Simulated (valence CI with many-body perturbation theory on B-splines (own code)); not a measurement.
The numbers below are computed, except where a source is named.
Fr XXIV: magnetic and hyperfine properties of the levels

Level of theory: valence CI with perturbative core correlation (CI+MBPT): four valence electrons over a frozen Dirac-Fock core [Kr] 4d10 4f14, radial functions for each j: 11 s, 11 p, 9 d, 7 f, 5 g, 2 h, 1 i, with the one-electron correlation potential Σ1 (screened to all orders), the two-electron term Σ2, the three-electron term Σ3, Breit, model QED; selected single and double excitations, second order for the rest (own B-spline code, finite nucleus).

No measured levels were compared; by estimate levels hold to about 250 cm⁻¹ or 0.2 % of their energy and the worst to 1 %, as in measured heavy ions of charge 2 to 7. The list stops below the first excitations out of the core.

A/g_I is the dipole constant over the nuclear g factor μ/I (μ in nuclear magnetons, uniformly magnetised nucleus), B/Q the quadrupole constant per barn. Both hold the static response of the core; the bare values leave it out. Large factors of s and p1/2 electrons are usually good to 5 to 10 %; those of open d and f shells near neutrality can be off by tens of per cent, and small factors of p3/2, d and f electrons come from cancelling terms and can be off by a factor of two or in sign, in half-filled shells by more. B is blank for J = 1/2, where it vanishes, and for nearly pure S terms. Energies count from the lowest level. Levels with J = 0 are left out.

Levels are named by their leading jj configuration (3d3/2^4 stands for four electrons in 3d with j = 3/2), which in mixed levels can hold well under half, so a name can repeat and another be missing.

```tsv
Level	E (cm⁻¹)	g	A/g_I (MHz)	A/g_I bare	B/Q (MHz/b)	B/Q bare
(5s^2 5p1/2 5p3/2) J=1	352410	1.499	-39200	-38800	23700	22300
(5s^2 5p1/2 5p3/2) J=2	371000	1.182	82100	77800	40300	37900
(5s^2 5p3/2^2) J=2	738070	1.315	22100	20200	6920	6550
(5s 5p1/2^2 5p3/2) J=2	799400	1.579	220000	209000	41100	38600
```

Timing: the calculation behind this took 1.9 min (wall time) on one thread of Arm Neoverse V1. The host was shared, so the time is rough.
